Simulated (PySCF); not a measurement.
**Two-component Hartree-Fock for Es⁶²⁺ (einsteinium, charge +62)**

Start: [Kr] 4d1; 4d3/2 filled at m_j = +3/2. Calculated with PySCF 2.14 in an even-tempered Gaussian basis (16 s from 11 bohr⁻², ratio 2.8; 14 p from 15 bohr⁻², ratio 2.8; 9 d from 15 bohr⁻², ratio 2.8; 3 f from 52 bohr⁻², ratio 3): generalised Hartree-Fock with the X2C-1e Hamiltonian and a Gaussian nucleus; one run each with spin-orbit coupling (SO) switched off, then screened by Boettger's factors.

```csv
spinor shell,electrons,"ε, spin-free (eV)","ε, screened SO (eV)",weight of nominal j (screened SO),"rms radius, screened SO (bohr)"
1s1/2,2,-143091.6,-142959.8,1.000,0.0136
2s1/2,2,-30731.2,-30686.9,1.000,0.0551
2p1/2,2,-25619.4,-29779.2,1.000,0.0458
2p3/2,4,-25619.4,-24224.4,1.000,0.0563
3s1/2,2,-10643.1,-10627.0,1.000,0.140
3p1/2,2,-9213.4,-10224.7,1.000,0.132
3p3/2,4,-9213.4,-8858.6,1.000,0.152
3d3/2,4,-8109.1,-8264.0,1.000,0.130
4s1/2,2,-4998.9,-4993.1,1.000,0.292
4p1/2,2,-4485.2,-4822.7,1.000,0.284
4p3/2,4,-4485.2,-4364.4,1.000,0.310
4d3/2,1,-4067.1,-4119.4,1.000,0.296
```

(1) Where does 3d5/2 lie, and what is the 3d spin-orbit splitting (screened SO)?

```
   quantity     spin-free   screened SO
E (hartree)  -30577.52070  -30723.05997
        M_J           3/2           3/2
       ⟨J²⟩         3.941         3.750
       ⟨L²⟩         6.001         6.304
       ⟨S²⟩         0.750         1.053
```

Each row is a mean over spinors that exchange with the open shell spreads, by up to 19.282 eV (4p1/2).

Breit and QED terms are absent; they matter most for the inner s and p1/2 levels.

Densities and radii are taken from the X2C orbitals without a picture-change correction, which distorts them close to the nucleus.

Without spin-orbit coupling the j labels of p, d and f shells carry no meaning; the spin-free column gives the mean over the occupied spinors of each nl shell, and its ⟨J²⟩ belongs to a mixture of degenerate components.

## Answers

(1) At -7993.9 eV, 270.09 eV above 3d3/2.
